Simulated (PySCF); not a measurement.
CH₃Si, charge +1, singlet, at a GFN2-xTB geometry (a state made from the parent by changing its charge). Base run: PBE/pcseg-1 in PySCF.

Here is a job for PySCF.
```python
from pyscf import gto, scf, dft

mol = gto.Mole()
mol.atom = '''
    C    -1.13716140    0.13829915    0.00803847
    Si    0.58617086   -0.07128885   -0.00414358
    H    -1.81304633   -0.69659217    0.17657780
    H    -1.59552052    1.11113481   -0.15248302
    H     2.02514325   -0.24629361   -0.01431551
'''
mol.basis = 'pcseg-1'
mol.charge = 1
mol.verbose = 4
mol.build()

mf = dft.RKS(mol)
mf.xc = 'pbe'
mf.kernel()
mf.analyze()
```

The base run was repeated with changes; each row names its change, and settings that it needs were set with it.

```json
[
 {"change": "base", "E (Eh)": "-328.75494", "HOMO (eV)": "-12.46", "HOMO-LUMO gap (eV)": "1.89", "core-seconds (rough)": "3"},
 {"change": "functional = b97-1", "E (Eh)": "-328.91727", "HOMO (eV)": "-13.18", "HOMO-LUMO gap (eV)": "3.50", "core-seconds (rough)": "3"},
 {"change": "functional = blyp; dispersion = d3bj", "E (Eh)": "[?]", "HOMO (eV)": "[?]", "HOMO-LUMO gap (eV)": "[?]", "core-seconds (rough)": "3"},
 {"change": "functional = b3lyp; dispersion = d4", "E (Eh)": "-328.98371", "HOMO (eV)": "-13.20", "HOMO-LUMO gap (eV)": "3.36", "core-seconds (rough)": "2"},
 {"change": "functional = scan", "E (Eh)": "-328.94715", "HOMO (eV)": "-12.62", "HOMO-LUMO gap (eV)": "2.35", "core-seconds (rough)": "3"},
 {"change": "functional = pw91,pw91", "E (Eh)": "[?]", "HOMO (eV)": "[?]", "HOMO-LUMO gap (eV)": "[?]", "core-seconds (rough)": "3"},
 {"change": "functional = wb97x", "E (Eh)": "-328.93155", "HOMO (eV)": "-15.62", "HOMO-LUMO gap (eV)": "8.27", "core-seconds (rough)": "5"},
 {"change": "functional = pw6b95", "E (Eh)": "-329.26448", "HOMO (eV)": "-13.48", "HOMO-LUMO gap (eV)": "3.87", "core-seconds (rough)": "4"},
 {"change": "functional = mn12l", "E (Eh)": "[?]", "HOMO (eV)": "[?]", "HOMO-LUMO gap (eV)": "[?]", "core-seconds (rough)": "4"},
 {"change": "functional = wb97m_v", "E (Eh)": "-328.90350", "HOMO (eV)": "-15.47", "HOMO-LUMO gap (eV)": "7.90", "core-seconds (rough)": "60"},
 {"change": "functional = r2scan", "E (Eh)": "-328.89649", "HOMO (eV)": "-12.63", "HOMO-LUMO gap (eV)": "2.40", "core-seconds (rough)": "4"},
 {"change": "functional = b97m_v", "E (Eh)": "-328.87026", "HOMO (eV)": "-12.60", "HOMO-LUMO gap (eV)": "2.35", "core-seconds (rough)": "50"},
 {"change": "functional = b3lyp5", "E (Eh)": "[?]", "HOMO (eV)": "[?]", "HOMO-LUMO gap (eV)": "[?]", "core-seconds (rough)": "3"}
]
```

### Question
What belongs in the gaps?

### Answer

- functional = blyp; dispersion = d3bj, E (Eh): -328.95386
- functional = blyp; dispersion = d3bj, HOMO (eV): -12.27
- functional = blyp; dispersion = d3bj, HOMO-LUMO gap (eV): 1.83
- functional = pw91,pw91, E (Eh): -328.92403
- functional = pw91,pw91, HOMO (eV): -12.51
- functional = pw91,pw91, HOMO-LUMO gap (eV): 1.88
- functional = mn12l, E (Eh): -328.88802
- functional = mn12l, HOMO (eV): -12.45
- functional = mn12l, HOMO-LUMO gap (eV): 2.27
- functional = b3lyp5, E (Eh): -328.89818
- functional = b3lyp5, HOMO (eV): -13.11
- functional = b3lyp5, HOMO-LUMO gap (eV): 3.35

Totals shift with the method and basis; they matter in differences.
